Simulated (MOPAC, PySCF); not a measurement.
C$_{2}$H$_{4}$N$_{2}$, SMILES `[H]/N=C\N=C` (C–N–C–N torsion 68°), neutral singlet in the gas phase. 

Z-matrix (Å, degrees):
```
N
C 1 1.2620
H 2 1.0876 1 119.34
H 2 1.0948 3 117.59 1 179.86
C 1 1.4005 2 120.87 3 -177.35
N 5 1.2660 1 127.53 2 67.81
H 6 1.0223 5 111.13 1 -3.08
H 5 1.0904 6 119.30 7 -177.50
```
Charge 0, multiplicity 1.

All levels are single points at this geometry (B3LYP-D3(BJ)/def2-TZVP); Pople sets use spherical d functions. Orbital energies aren't observables, and empty levels follow the basis.

```
level                            HOMO (eV)  LUMO (eV)  gap (eV)  dipole (D)  vertical IE, Delta-SCF (eV)
-------------------------------  ---------  ---------  --------  ----------  ---------------------------
B3LYP-D3(BJ)/def2-TZVP in PySCF      -7.32      -1.56      5.75        2.79                            –
PBE-D3(BJ)/def2-TZVP in PySCF        -6.09      -2.41      3.68        2.66                            –
B3LYP/3-21G in PySCF                 -6.62      -1.01      5.61        2.64                            –
B3LYP/6-311+G** in PySCF             -7.38      -1.68      5.69        2.92                            –
B3LYP/6-31G* in PySCF                -6.97      -1.12      5.86        2.69                         9.58
BP86/6-31G* in PySCF                 -5.85      -2.12      3.73        2.60                            –
M06-2X/6-31G* in PySCF               -8.68       0.15      8.83        2.74                            –
SVWN5/6-31G* in PySCF                -5.82      -2.25      3.57        2.63                         9.47
HF/3-21G in PySCF                   -10.59       3.45     14.03        3.05                            –
HF/6-31G* in PySCF                  -10.79       3.40     14.19        3.14                            –
AM1 in MOPAC                        -10.36       0.42     10.78        2.53                            –
PM3 in MOPAC                        -10.11       0.16     10.28        2.34                            –
PM7 in MOPAC                        -10.31      -0.26     10.06        3.25                            –
```
